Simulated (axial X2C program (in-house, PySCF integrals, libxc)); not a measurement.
**Photoelectron levels of RgO⁻ by EOM-IP-CCSD**

Calculated with an in-house all-electron X2C program for linear molecules (integrals from PySCF): two-component X2C with atomic mean-field Coulomb and Gaunt terms, Gaussian nuclei, basis Rg dyall-acv3z, O dyall-av3z with contracted cores.

R = 1.853 Å (near the PBE0 minimum at charge -1 of the determinant lowest at the starting distance; the state shown can have its own minimum elsewhere).

Hartree–Fock spinors of RgO⁻ (one of each Kramers pair; a window near the gap, which can cut inner shells):

```json
{"ω": "1/2", "occupied": "yes", "ε (eV)": "-7.41", "character": "49% O p, 27% Rg d, 19% Rg s"}
{"ω": "3/2", "occupied": "yes", "ε (eV)": "-7.14", "character": "73% Rg d, 25% O p"}
{"ω": "1/2", "occupied": "yes", "ε (eV)": "-5.62", "character": "33% Rg d, 32% Rg s, 27% O p"}
{"ω": "5/2", "occupied": "yes", "ε (eV)": "-4.98", "character": "99% Rg d"}
{"ω": "1/2", "occupied": "yes", "ε (eV)": "-3.81", "character": "41% O p, 21% Rg p, 20% Rg d"}
{"ω": "3/2", "occupied": "yes", "ε (eV)": "-3.42", "character": "55% Rg d, 32% O p, 5% Rg p"}
{"ω": "3/2", "occupied": "no", "ε (eV)": "2.11", "character": "100% Rg p"}
{"ω": "1/2", "occupied": "no", "ε (eV)": "2.11", "character": "100% Rg p"}
{"ω": "1/2", "occupied": "no", "ε (eV)": "2.12", "character": "100% Rg p"}
{"ω": "1/2", "occupied": "no", "ε (eV)": "4.34", "character": "80% Rg s, 15% Rg p, 3% Rg d"}
{"ω": "3/2", "occupied": "no", "ε (eV)": "5.15", "character": "92% Rg p, 4% O p, 4% Rg d"}
{"ω": "1/2", "occupied": "no", "ε (eV)": "5.16", "character": "89% Rg p, 4% O p, 4% Rg d"}
```

Vertical detachment energies of RgO⁻ to the states of RgO:

```csv
Ω of RgO,vertical detachment energy (eV),above lowest (cm⁻¹),ionised spinor,one-hole weight
3/2,2.239,0,"48% O pπ, 35% Rg dπ",0.92
1/2,3.072,6720,"48% O pπ, 16% Rg dπ, 14% Rg pπ",0.93
5/2,4.293,16563,99% Rg dδ,0.94
```

Q: How far does the lowest EOM-IP-CCSD energy lie from the Koopmans value −ε of the highest filled spinor?

A: 2.239 eV against 3.42 eV, a shift of -1.18 eV: relaxation of the final state lowers the energy and the loss of correlation raises it.

Q: Take the first Ω = 1/2 and Ω = 3/2 rows of π character: how far apart are they, and which lies lower?

A: E(3/2) − E(1/2) = 0 − 6720 = -6720 cm⁻¹ at EOM-IP-CCSD: inverted, Ω = 3/2 lower. Splittings at this level can be off by ten to twenty per cent.

This point took 29 s on 1 thread of Intel(R) Xeon(R) Processor @ 2.30GHz, on a shared host.

Reference electrons by ω block (each with its −ω partner): 1/2: 32, 3/2: 18, 5/2: 8, 7/2: 2. 18 electrons of RgO⁻ correlated (inner shells frozen), 94 natural virtual spinors (a truncated set); levels can be off by some tenths of an eV. Roots sought by Ω: (1/2: 4, 3/2: 3, 5/2: 1); the list ends where they run out and leaves out roots under 60 % one-particle weight. The solver can skip a root, and states that need a further excitation, which the method places far too high, are missing though they may lie low or lowest. T1 of the reference 0.028 (Lee–Taylor). Number of frozen shells: Rg 6 s, 5 p, 3 d, 2 f; O 1 s. Large amplitudes in the reference (orbital relaxation or multireference character) lower the reliability.
